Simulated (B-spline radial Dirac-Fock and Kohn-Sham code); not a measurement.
## Auger decay of the M1 hole in Og

System: neutral oganesson, configuration [Rn] 5f14 6d10 7s2 7p6 (predicted ground configuration).

Calculated with an atomic code on a B-spline grid, using a relativistic independent-particle model: LDA orbitals of the hole state, radiative multipoles to third order, Auger rates from the Coulomb interaction with a continuum orbital, Dirac-Fock energies. Kinetic energies are configuration averages from the vacuum level; the two-hole energies are estimated from single-hole states.

| transition | kinetic energy (eV) | width (meV) | share (%) |
| --- | --- | --- | --- |
| M1-M2O4 | 65.13 | 301 | 1.4 |
| M1-M2O5 | 108.7 | 343 | 1.6 |
| M1-M3N1 | 251.1 | 775 | 3.7 |
| M1-M3N2 | 520.4 | 950 | 4.5 |
| M1-M4N1 | 1107.8 | 616 | 2.9 |
| M1-M5N1 | 1670.4 | 776 | 3.7 |
| M1-M3N4 | 2002.7 | 266 | 1.3 |
| M1-M3N5 | 2164.4 | 766 | 3.6 |
| M1-M4N3 | 2437.0 | 399 | 1.9 |
| M1-M3N6 | 2717.9 | 3530 | 16.8 |
| M1-M3N7 | 2767.1 | 3900 | 18.5 |
| M1-M5N3 | 2999.7 | 351 | 1.7 |
| M1-M3O6 | 3921.0 | 601 | 2.9 |
| M1-M3O7 | 3931.5 | 657 | 3.1 |
| M1-M5N6 | 4138.5 | 311 | 1.5 |
| M1-M5N7 | 4189.2 | 375 | 1.8 |

Coster-Kronig rates are the weakest part of this model and often come out 1.5 to 2.5 times too large. The listed channels hold 71 % of the non-radiative rate. Summed by principal shells, of 21.0 eV in all: MMN 68.3 %, MMO 17.0 %, MNN 7.0 %, MMP 3.3 %, MNO 3.0 %, MNP 0.5 %.
